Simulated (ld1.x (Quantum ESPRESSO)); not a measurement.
Logarithmic derivatives: europium (Eu), PAW

* Element: Eu (Z = 63)
* Generator: ld1.x (Quantum ESPRESSO) 7.5
* Type: PAW
* Functional: LDA (PZ)
* Relativity: scalar-relativistic
* Frozen core: [Kr] 4d10 4f6
* Valence charge: 11
* Reference configuration: 5s2 5p6 5d1 6s0 6p0 (charge +2)
* Partial waves: 5s (bound): rcut 1.95, rcutus 2.40 bohr; 6s (bound, empty): rcut 1.95, rcutus 2.40 bohr; 5p (bound): rcut 2.55, rcutus 3.30 bohr; 6p (bound, empty): rcut 2.55, rcutus 3.30 bohr; 5d (bound): rcut 1.90, rcutus 2.20 bohr; 5d channel at 3.75 Ry: rcut 1.90, rcutus 2.20 bohr
* Local potential: all-electron potential smoothed inside 2.35 bohr (lloc = -1)
* Core correction: Bessel-smoothed model core inside 1.85 bohr
* Augmentation charge: BESSEL, radius 1.95 bohr

The phase is arctan(r·u′/u) with u = r·R(r), unwrapped; energies in Ry, scanned from -7 to 5 Ry. A pole is an energy at which the radial function vanishes at the test radius. The pseudo phase is shifted by a multiple of π to meet the all-electron one at the reference energy, and phase errors are pseudo minus all-electron; the curves can meet again beyond the range given. Levels narrower than the energy grid can be missing from the lists of poles.

For each channel, where are the poles, and over which energies does the pseudopotential scatter like the atom?

```csv
channel,radius (bohr),reference energy (Ry),"poles, all-electron","poles, pseudo",unbroken range about the reference energy with phases within 0.05 rad,phase error 1 Ry above the reference energy (rad)
s,3.58,-1.10,"-4.55, -0.05","-4.55, -0.04",below 2.0,+0.000
p,3.58,-0.78,"-2.94, 0.86","-2.94, 0.67, 4.27",below 1.0,-0.018
d,3.58,-1.13,"-0.87, 2.56","-0.87, 2.55",below 0.5,-0.004
```

Phases in the s channel:

```
E (Ry)  all-electron  pseudo
 -7.00         1.452   1.452
 -6.74         1.449   1.449
 -6.48         1.445   1.445
 -6.22         1.442   1.442
 -5.96         1.438   1.438
 -5.70         1.433   1.433
 -5.44         1.429   1.429
 -5.18         1.423   1.423
 -4.92         1.415   1.415
 -4.66         1.395   1.395
 -4.40        -1.724  -1.724
 -4.14        -1.738  -1.738
 -3.88        -1.749  -1.749
 -3.62        -1.761  -1.761
 -3.36        -1.775  -1.775
 -3.10        -1.792  -1.792
 -2.84        -1.813  -1.813
 -2.58        -1.842  -1.842
 -2.32        -1.882  -1.882
 -2.06        -1.946  -1.946
 -1.80        -2.059  -2.059
 -1.54        -2.317  -2.317
 -1.28        -3.087  -3.087
 -1.02        -4.082  -4.082
 -0.76        -4.443  -4.443
 -0.50        -4.589  -4.589
 -0.24        -4.670  -4.670
  0.02        -4.725  -4.725
  0.28        -4.768  -4.768
  0.54        -4.808  -4.808
  0.80        -4.849  -4.848
  1.06        -4.898  -4.896
  1.32        -4.964  -4.960
  1.58        -5.068  -5.061
  1.84        -5.274  -5.254
  2.10        -5.812  -5.744
  2.36        -6.826  -6.740
  2.62        -7.348  -7.311
  2.88        -7.547  -7.528
  3.14        -7.646  -7.633
  3.40        -7.705  -7.696
  3.66        -7.746  -7.738
  3.92        -7.776  -7.769
  4.18        -7.799  -7.793
  4.44        -7.819  -7.812
  4.70        -7.836  -7.829
  4.96        -7.851  -7.844
```

Run time: the calculation behind this took 18 s of wall time on one thread (processor not recorded).
